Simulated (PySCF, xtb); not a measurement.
C4H8BN, SMILES CC1=CCB1N. The values are those of a single conformer.

Harmonic wavenumbers (cm⁻¹) from GFN2-xTB (xtb 6.7.1) at its own minimum, in rising order: 76, 125, 201, 256, 366, 461, 555, 581, 596, 696, 794, 808, 864, 971, 1006, 1015, 1040, 1078, 1189, 1201, 1252, 1394, 1456, 1482, 1483, 1491, 1543, 1671, 2947, 2975, 2987, 3000, 3011, 3040, 3475, 3511.

**Question.** What does PBE-D3(BJ)/def2-SVP in PySCF give at its own minimum? (Estimate from the structure and the level; the computed values follow.)

**Answer.** 67, 151, 202, 250, 374, 482, 499, 571, 606, 669, 756, 810, 877, 911, 956, 1000, 1046, 1054, 1107, 1175, 1252, 1335, 1374, 1399, 1399, 1425, 1554, 1628, 2950, 2959, 3004, 3011, 3022, 3042, 3509, 3610. Paired by order, the mean absolute difference is 31 cm⁻¹ and the zero-point energies are 72.3 and 71.5 kcal/mol.
